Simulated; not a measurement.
The numbers below are computed, except where a source is named.
Removal energies from the astatine ion At2+, [Hg] 6p(1/2: 2, 3/2: 1), by Delta-SCF beside the eigenvalue of the level emptied. Level of theory: Dirac Kohn-Sham, BLYP, spin-unpolarised, spherical densities, finite nucleus; Fermi nuclear charge, rms radius of each element as measured or else 0.836 A^(1/3) + 0.57 fm (a radial shooting solver on a logarithmic mesh with Libxc functionals). Sub-shells are occupied by j as written (lower j first in brackets).

removed from                                  final configuration  Delta-SCF (eV)  -eigenvalue (eV)
6p3/2                                     [Hg] 6p(1/2: 2, 3/2: 0)          26.015            21.548
6p1/2                                     [Hg] 6p(1/2: 1, 3/2: 1)          30.157            25.249
6s1/2                       [Xe] 4f14 5d10 6s1 6p(1/2: 2, 3/2: 1)          41.915            36.407
5d5/2         [Xe] 4f14 5d(3/2: 4, 5/2: 5) 6s2 6p(1/2: 2, 3/2: 1)          63.740            55.808

Cost: 5 timed runs behind this needed 0.2 to 0.23 s of wall time each (median 0.2 s), on one thread (processor not recorded).
